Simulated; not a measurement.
One composition, many first guesses: [GeH2]+. Multiplicity 2 throughout.

Calculation: frozen-core MP2/def2-TZVP, unrestricted.

|  | start | first stationary point | final structure | point group | ΔE (kcal/mol) |
|---|---|---|---|---|---|
| A | bent 120 | minimum | same bonds, bent, 121° | C2v | 0.0 |
| B | linear | first-order saddle (D∞h; linear; against the end: sorted bond angles differing by up to 59°) | same bonds, bent, 121° | C2v | 0.0 |
| C | bent 90 | minimum | same bonds, bent, 121° | C2v | 0.0 |
| D | bent 150 | minimum | same bonds, bent, 121° | C2v | 0.0 |

A symmetric start tends to keep its symmetry and may stop on a saddle point; such points were followed down their imaginary modes. ΔE is the electronic energy of the final structure above the lowest one found. Bonds are judged by distance (1.2 times the sum of covalent radii, 1.32 for bridging hydrogen, 1.5 where pieces are held stiffly; atoms across a flat four-ring of two O, N, S or halogen bridges, and doubly bridged s-block atoms, are not joined). These are local relaxations, not a global search.
B: Runs at its linear first point give bends that are not degenerate, as for one component of a Π or Δ state.
